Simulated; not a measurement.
Gas-phase reaction 2 R1 → P1, each structure at its B3LYP-D3(BJ)/def2-TZVP stationary point, reached from a drawn start (curvature not checked).
R1, H2 (SMILES [H][H]) (charge 0, multiplicity 1, Z-matrix in Å and degrees):
```
H
H 1 0.7440
```
P1, H4 (SMILES [H][H].[H][H]), a van der Waals pair of H2 molecules held parallel, side by side, by the symmetry of the start; the T-shaped pair is the more strongly bound (charge 0, multiplicity 1):
```xyz
4

H      0.00000     0.37196    -1.85999
H      0.00000    -0.37196    -1.85999
H      0.00000     0.37196     1.85999
H      0.00000    -0.37196     1.85999
```

P less R. No zero-point or thermal terms. One arrangement of each flexible species, with no search for the lowest. No counterpoise correction.

Run with Gaussian orbitals. No computed number here is a measurement.

Total energies in hartree:

```json
[
 {"structure": "R1", "PBE/def2-TZVPPD": "-1.166125", "B3LYP/def2-TZVPPD": "-1.180021", "CCSD(T)/aug-cc-pVQZ": "-1.173865"},
 {"structure": "P1", "PBE/def2-TZVPPD": "-2.332349", "B3LYP/def2-TZVPPD": "-2.359916", "CCSD(T)/aug-cc-pVQZ": "-2.347784"}
]
```

Task: Work out the reaction energy at each level in meV (1 hartree = 27211.38625 meV), and say how far PBE/def2-TZVPPD lies from CCSD(T)/aug-cc-pVQZ.

Result: 
- PBE/def2-TZVPPD: (-2.332349) − 2 × (-1.166125) = -0.000099 hartree = -2.7 meV
- B3LYP/def2-TZVPPD: (-2.359916) − 2 × (-1.180021) = 0.000126 hartree = 3.4 meV
- CCSD(T)/aug-cc-pVQZ: (-2.347784) − 2 × (-1.173865) = -0.000054 hartree = -1.5 meV
PBE/def2-TZVPPD less CCSD(T)/aug-cc-pVQZ: -1.2 meV. CCSD(T)/aug-cc-pVQZ is the level counted from, the highest shown, and no exact or measured value.
